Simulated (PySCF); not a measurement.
Predicted microwave data (PBE0/pcSseg-1 in PySCF (dipole) on a GFN2-xTB geometry, gas phase) for one isomer of C8H11P:

- Rotational constants: A = 2880, B = 951.0, C = 776.6 MHz
- Dipole components: |μa| = 0.10 D, |μb| = 0.29 D, |μc| = 1.22 D
- Inertial defect: -56.16 u·Å²
- κ: -0.83

Question: Which candidate fits, each taken in the one conformer that was computed?
A. `[CH3:1][P:2]([CH3:3])[c:4]1[cH:5][cH:6][cH:7][cH:8][cH:9]1` with C1–P2–C4–C5 -63° (dimethylphenylphosphine)
B. `[CH3:1][CH2:2][c:3]1[cH:4][p:5][cH:6][cH:7][c:8]1[CH3:9]` with C1–C2–C3–C4 -86°
C. `[CH:1]#[C:2][P:3]([CH2:4][CH:5]=[CH2:6])[C:7](=[CH2:8])[CH3:9]` with C2–P3–C4–C5 67°, P3–C4–C5–C6 104°, C2–P3–C7–C8 -4°
D. `[CH3:1][CH2:2][c:3]1[p:4][cH:5][cH:6][cH:7][c:8]1[CH3:9]` with C1–C2–C3–P4 -2°
E. `[CH3:1][PH:2][c:3]1[cH:4][cH:5][cH:6][c:7]([CH3:8])[cH:9]1` with C1–P2–C3–C4 -103°
F. `Cc1ccpc(C)c1C`

Answer: A. It is CP(C)c1ccccc1, an asymmetric top, point group C1. The candidates at the same level (rigid rotor, commonest isotopes):

```csv
SMILES,A (MHz),B (MHz),C (MHz),μa (D),μb (D),μc (D),Δ (u·Å²),point group,rotor
CCc1pcccc1C,1899,1394,815.9,0.27,1.87,0.01,-9.44,near Cs,asymmetric top
C#CP(CC=C)C(=C)C,1827,1032,730.1,0.38,0.28,1.08,-73.89,C1,asymmetric top
Cc1ccpc(C)c1C,1887,1435,828.0,2.26,0.91,0.03,-9.64,–,asymmetric top
CPc1cccc(C)c1,2518,894.6,728.6,0.78,0.01,1.15,-71.96,C1,asymmetric top
CCc1cpccc1C,2136,1142,798.4,2.19,1.15,0.05,-45.95,C1,asymmetric top
CP(C)c1ccccc1,2880,951.0,776.6,0.10,0.29,1.22,-56.16,C1,asymmetric top
```

`C#CP(CC=C)C(=C)C` has A 37 % too low; `CPc1cccc(C)c1` has A 13 % too low; `CCc1cpccc1C` has A 26 % too low; `Cc1ccpc(C)c1C` has B 51 % too high; `CCc1pcccc1C` has B 47 % too high. No structure here is proved a minimum.

Time and hardware: 6 timed runs behind this (PBE0/pcSseg-1 NMR shielding; inputs of 20 atoms) needed 49 s to 2.3 min of wall time each (median 2 min), on one thread of Arm Neoverse V2 (where recorded). Some hosts were shared, so the times are rough.
